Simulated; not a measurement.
All-electron atom: the lawrencium ion Lr3+ in [Rn] 5f14. Calculated with a radial shooting solver on a logarithmic mesh with Libxc functionals: Dirac Kohn-Sham, PBE, spin-unpolarised, spherical densities, finite nucleus; Fermi nuclear charge, rms radius 5.95 fm.

Unscreened Slater integrals over Kohn-Sham orbitals (hartree). Large and small components are both included. Empty in this configuration: 7s1/2.

integral            value
F0(5f7/2,5f7/2)   0.91102
F2(5f7/2,5f7/2)   0.45034
F4(5f7/2,5f7/2)   0.29405
F6(5f7/2,5f7/2)   0.21601
F0(5f7/2,5f5/2)   0.92521
F2(5f7/2,5f5/2)   0.45776
F4(5f7/2,5f5/2)   0.29913
G2(5f7/2,5f5/2)   0.45684
G4(5f7/2,5f5/2)   0.29864
G6(5f7/2,5f5/2)   0.21951
F0(5f7/2,6p3/2)   0.66937
F2(5f7/2,6p3/2)   0.27617
G2(5f7/2,6p3/2)   0.16266
G4(5f7/2,6p3/2)   0.12207
F0(5f7/2,6p1/2)   0.76664
G4(5f7/2,6p1/2)   0.18333
F0(5f7/2,7s1/2)   0.40013
G3(5f7/2,7s1/2)  0.024137
F0(5f5/2,5f5/2)   0.94005
F2(5f5/2,5f5/2)   0.46597
F4(5f5/2,5f5/2)   0.30486
F0(5f5/2,6p3/2)   0.67433
F2(5f5/2,6p3/2)   0.27222
G2(5f5/2,6p3/2)   0.15333
G4(5f5/2,6p3/2)   0.11614
F0(5f5/2,6p1/2)   0.77425
G2(5f5/2,6p1/2)   0.24324
F0(5f5/2,7s1/2)   0.40132
G3(5f5/2,7s1/2)  0.022777
F0(6p3/2,6p3/2)   0.57754
F2(6p3/2,6p3/2)   0.31619
F0(6p3/2,6p1/2)   0.62544
G2(6p3/2,6p1/2)   0.30725
F0(6p3/2,7s1/2)   0.37930
G1(6p3/2,7s1/2)  0.057978
F0(6p1/2,6p1/2)   0.69448
F0(6p1/2,7s1/2)   0.38927
G1(6p1/2,7s1/2)  0.029123
F0(7s1/2,7s1/2)   0.31849

Run time: the calculation behind this needed 0.28 s (wall time) on one thread of Arm Neoverse N1. The host was shared with other jobs.
